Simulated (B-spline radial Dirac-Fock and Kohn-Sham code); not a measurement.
Internal conversion coefficients of Po at 303 keV

Z = 84 (polonium), transition energy 303 keV. Model: a Dirac-Hartree-Slater potential of the neutral atom with a Latter tail (no hole, which puts coefficients of high multipoles low close above an edge), finite nucleus with surface currents. Program: a radial finite-basis atomic code. Subshells that would emit electrons below 1 keV are left out.

| subshell | electron energy (keV) | E2 | E3 | E5 | M3 | M4 |
| --- | --- | --- | --- | --- | --- | --- |
| K | 209.89 | 0.0654 | 0.173 | 1.28 | 3.53 | 9.15 |
| L1 | 286.06 | 0.00997 | 0.0456 | 1.16 | 1.06 | 3.99 |
| L2 | 286.76 | 0.0228 | 0.255 | 10.4 | 0.223 | 1.09 |
| L3 | 289.19 | 0.0105 | 0.0885 | 2.93 | 0.361 | 3.17 |
| M1 | 298.85 | 0.00238 | 0.0121 | 0.354 | 0.273 | 1.08 |
| M2 | 299.15 | 0.00597 | 0.0688 | 2.99 | 0.0616 | 0.310 |
| M3 | 299.70 | 0.00288 | 0.0247 | 0.841 | 0.105 | 0.963 |
| M4 | 300.20 | 3.45e-05 | 0.000432 | 0.190 | 0.00181 | 0.0219 |
| M5 | 300.32 | 2.02e-05 | 0.000389 | 0.0900 | 0.000448 | 0.0161 |
| N1 | 302.00 | 0.000629 | 0.00327 | 0.0992 | 0.0736 | 0.295 |
| N2 | 302.15 | 0.00155 | 0.0180 | 0.797 | 0.0162 | 0.0824 |
| N3 | 302.30 | 0.000746 | 0.00641 | 0.220 | 0.0277 | 0.256 |
| N4 | 302.50 | 9.79e-06 | 0.000123 | 0.0553 | 0.000522 | 0.00636 |
| N5 | 302.53 | 5.66e-06 | 0.000111 | 0.0260 | 0.000129 | 0.00465 |
| N6 | 302.82 | 1.61e-08 | 1.58e-07 | 6.16e-05 | 2.73e-07 | 9.84e-06 |
| N7 | 302.82 | 1.90e-08 | 1.02e-07 | 5.39e-05 | 4.03e-08 | 1.41e-06 |
| total |  | 0.124 | 0.703 | 21.7 | 5.77 | 20.6 |

Q: For a pure E5 transition, what fraction of decays emits a photon?

A: 1/(1 + α) = 0.0440 with the total α = 21.7; the total includes the outer subshells that are not listed.

Values without a named source are computed, but for edge energies of neutral atoms, which are taken from tables.
